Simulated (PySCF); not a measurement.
An element was calculated at UHF (PySCF 2.14, spin-free X2C, a double-zeta basis, no spin-orbit coupling), in the ground configurations that NIST lists.

```
first ionisation energy  : 4.484 eV
second ionisation energy : 10.534 eV
third ionisation energy  : 16.574 eV
```

Which element is it?

Actinium (Ac, Z = 89), in cc-pVDZ-X2C. NIST lists 5.380, 11.75 ± 0.03, 17.436 ± 0.006 eV for these ionisation energies.
